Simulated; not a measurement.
Reactions of C$_{3}$H$_{6}$OSi (`COC#C[SiH3]`).

Gas-phase electronic energies from the program, PBE0-D4/def2-TZVP geometries. CCSD(T)/CBS adds triple-zeta CCSD(T) − MP2 to the extrapolated MP2 energy (def2 sets, frozen cores). This one scheme is used for every species. DFT in def2-TZVPP. def2 core potentials past Kr. For Ge, Hf, I outer-core shells are correlated without core-valence functions, which leaves a few kJ/mol of doubt a bond. Scalar relativity is left out up to krypton. One conformer a species, not always the lowest.

```csv
reaction,CCSD(T)/CBS(def2) (kcal/mol)
`COC#C[SiH3]` + `[OH][Ge][OH]` → `C[O][Ge][OH]` + `OC#C[SiH3]`,2.1
`COC#C[SiH3]` + `CC[SiH2]O` → `CC[SiH2]O[SiH3]` + `C#COC`,?
`COC#C[SiH3]` + `CCCN` → `CCCNC` + `OC#C[SiH3]`,?
`COC#C[SiH3]` + `[OH][Hf]([Cl])([Cl])[Cl]` → `[SiH3][O][Hf]([Cl])([Cl])[Cl]` + `C#COC`,-15.6
`COC#C[SiH3]` + `[OH][Al]([OH])[OH]` → `[OH][Al]([OH])[O][SiH3]` + `C#COC`,-14.6
`COC#C[SiH3]` + H₂ → `C#COC` + SiH₄,?
`COC#C[SiH3]` + `N[SiH](N)O` → `N[SiH](N)O[SiH3]` + `C#COC`,-14.0
`COC#C[SiH3]` + `CI` → `[SiH3]I` + `CC#COC`,-12.9
`COC#C[SiH3]` + `Cl[SiH]1CN1` → `[SiH3][C@@H]1N[Si@H]1Cl` + `C#COC`,10.0
`COC#C[SiH3]` + CH₃NH₂ → `CN[SiH3]` + `C#COC`,0.5
```

Q: Fill in the missing values. (An estimate is asked.)

A: Computed: `COC#C[SiH3]` + `CC[SiH2]O` → `CC[SiH2]O[SiH3]` + `C#COC`: -14.3 kcal/mol; `COC#C[SiH3]` + `CCCN` → `CCCNC` + `OC#C[SiH3]`: -2.2 kcal/mol; `COC#C[SiH3]` + H₂ → `C#COC` + SiH₄: +6.2 kcal/mol.

Largest T1 diagnostic: 0.015, for `C[O][Ge][OH]`.

Wall times of runs on species here (2 to 16 atoms): PBE0-D4/def2-TZVPP single point (24 runs), 0.05 to 6 s each on 2 to 4 threads, plus one NVIDIA H100 GPU for 3 of the runs; PBE0-D4/def2-TZVP vibrational analysis (18 runs), 0.15 s to 2.9 min each on 2 to 4 threads, plus one NVIDIA H100 GPU for one of the runs. They ran on various AMD EPYC, Arm Neoverse and Intel Xeon processors (where recorded). Some hosts and some GPUs were shared with other jobs. The program was a development build.
